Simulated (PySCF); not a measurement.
The aim was a calculation of C6H10O2, singlet, at a GFN2-xTB geometry with HF/STO-3G in PySCF.

The PySCF input:
```python
from pyscf import gto, scf

mol = gto.Mole()
mol.atom = '''
    C    -2.037739    1.525336   -0.863133
    C    -1.492699    0.510860   -0.199609
    C    -2.231170   -0.355686    0.768326
    C    -0.052231    0.213272   -0.430183
    O     0.663538    0.834702   -1.177804
    O     0.360050   -0.841694    0.285861
    C     1.730149   -1.214871    0.156701
    C     2.622676   -0.381576    1.065746
    H    -1.445746    2.109683   -1.546924
    H    -3.072908    1.796306   -0.745370
    H    -1.763684   -0.304258    1.749977
    H    -2.196122   -1.394146    0.444151
    H    -3.267849   -0.039824    0.848323
    H     2.035075   -1.089748   -0.887734
    H     1.764346   -2.271378    0.431740
    H     3.648894   -0.728695    0.986957
    H     2.580146    0.663312    0.768217
    H     2.295236   -0.469322    2.099111
'''
mol.basis = 'sto-3g'
mol.charge = 0
mol.spin = 0
mol.verbose = 4
mol.build()

mf = scf.RHF(mol)
mf.kernel
print('E =', mf.e_tot)
```

Output, abridged:

```
PySCF version 2.14.0

[INPUT] verbose = 4
[INPUT] num. atoms = 18
[INPUT] num. electrons = 62
[INPUT] charge = 0
[INPUT] spin (= nelec alpha-beta = 2S) = 0
[INPUT] symmetry False subgroup None
[INPUT] Mole.unit = angstrom
[INPUT] Symbol           X                Y                Z      unit          X                Y                Z       unit  Magmom
[INPUT]  1 C     -2.037739000000   1.525336000000  -0.863133000000 AA   -3.850768623345   2.882467287940  -1.631084979074 Bohr   0.0
[INPUT]  2 C     -1.492699000000   0.510860000000  -0.199609000000 AA   -2.820792296412   0.965385487995  -0.377206341998 Bohr   0.0
[INPUT]  3 C     -2.231170000000  -0.355686000000   0.768326000000 AA   -4.216300237346  -0.672149126342   1.451925714383 Bohr   0.0
[INPUT]  4 C     -0.052231000000   0.213272000000  -0.430183000000 AA   -0.098702285212   0.403025670038  -0.812928053444 Bohr   0.0
[INPUT]  5 O      0.663538000000   0.834702000000  -1.177804000000 AA    1.253905093242   1.577358175627  -2.225726988417 Bohr   0.0
[INPUT]  6 O      0.360050000000  -0.841694000000   0.285861000000 AA    0.680395891150  -1.590571140690   0.540198999694 Bohr   0.0
[INPUT]  7 C      1.730149000000  -1.214871000000   0.156701000000 AA    3.269507764690  -2.295773466676   0.296121973445 Bohr   0.0
[INPUT]  8 C      2.622676000000  -0.381576000000   1.065746000000 AA    4.956139353470  -0.721074135707   2.013968058351 Bohr   0.0
[INPUT]  9 H     -1.445746000000   2.109683000000  -1.546924000000 AA   -2.732063985685   3.986723079651  -2.923262695517 Bohr   0.0
[INPUT] 10 H     -3.072908000000   1.796306000000  -0.745370000000 AA   -5.806954525985   3.394526375913  -1.408545161467 Bohr   0.0
[INPUT] 11 H     -1.763684000000  -0.304258000000   1.749977000000 AA   -3.332879730277  -0.574964291208   3.306977254288 Bohr   0.0
[INPUT] 12 H     -2.196122000000  -1.394146000000   0.444151000000 AA   -4.150069116132  -2.634554117658   0.839323747952 Bohr   0.0
[INPUT] 13 H     -3.267849000000  -0.039824000000   0.848323000000 AA   -6.175339626434  -0.075256453185   1.603098135169 Bohr   0.0
[INPUT] 14 H      2.035075000000  -1.089748000000  -0.887734000000 AA    3.845734392949  -2.059325264793  -1.677574131465 Bohr   0.0
[INPUT] 15 H      1.764346000000  -2.271378000000   0.431740000000 AA    3.334130728972  -4.292282345362   0.815870357020 Bohr   0.0
[INPUT] 16 H      3.648894000000  -0.728695000000   0.986957000000 AA    6.895410317569  -1.377033978340   1.865078426722 Bohr   0.0
[INPUT] 17 H      2.580146000000   0.663312000000   0.768217000000 AA    4.875769301392   1.253478015138   1.451719734235 Bohr   0.0
[INPUT] 18 H      2.295236000000  -0.469322000000   2.099111000000 AA    4.337367431242  -0.886890044233   3.966744895062 Bohr   0.0

nuclear repulsion = 380.132454192158
number of shells = 34
number of NR pGTOs = 150
number of NR cGTOs = 50
basis = sto-3g
ecp = {}
E = 0
```

### Question
Why isn't this the intended calculation, and what should change?

### Answer
mf.kernel was named but not called. No SCF is run; the script ends without an error and prints an energy of 0. Mend: mf.kernel().
```diff
 mf = scf.RHF(mol)
-mf.kernel
-print('E =', mf.e_tot)
+mf.kernel()
```
The mended run converges to -377.90939 Eh.
